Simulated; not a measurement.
Pb V, 78 electrons, occupied as [Kr] 4d10 4f14 5s2 5p5.5 5d10 5f0.5 (fractional occupations, a model configuration). All-electron calculation, scalar-relativistic Kohn-Sham, PBEsol, spin-polarised, spherical densities, finite nucleus; open shells are filled with parallel spins first (spin-orbit coupling, left out, can overturn this in heavy ions); Fermi nuclear charge, rms radius 5.5012 fm. Program: a radial shooting solver on a logarithmic mesh with Libxc functionals.

Radial electron density D(r) = 4 pi r^2 rho(r):

```
   r/bohr * D(r) (the largest magnitude, 155, reaches the edge; | marks zero)
 0.002442 |             *
 0.003309 |                   *
 0.004485 |                          *
 0.006127 |                                 *
 0.008303 |                                      *
  0.01125 |                                        *
  0.01537 |                                     *
  0.02083 |                                   *
  0.02824 |                                       *
  0.03858 |                                                  *
  0.05228 |                                                      *
  0.07085 |                                              *
   0.0968 |                                           *
   0.1312 |                                                  *
   0.1778 |                                          *
   0.2429 |                            *
   0.3292 |                                 *
   0.4497 |                           *
   0.6095 |            *
    0.826 |        *
    1.128 |     *
    1.529 |  *
    2.073 |*
    2.832 *
    3.838 *
    5.201 *
    7.106 *
```

D(r) has 4 maxima, at r = 0.0106, 0.0494, 0.138, 0.354 bohr, and minima at 0.0207, 0.0886, 0.251 bohr, inside which lie 1.88, 11.02, 30.07 electrons.

Timing: the run behind this took 0.31 s (wall time) on one thread (processor not recorded).
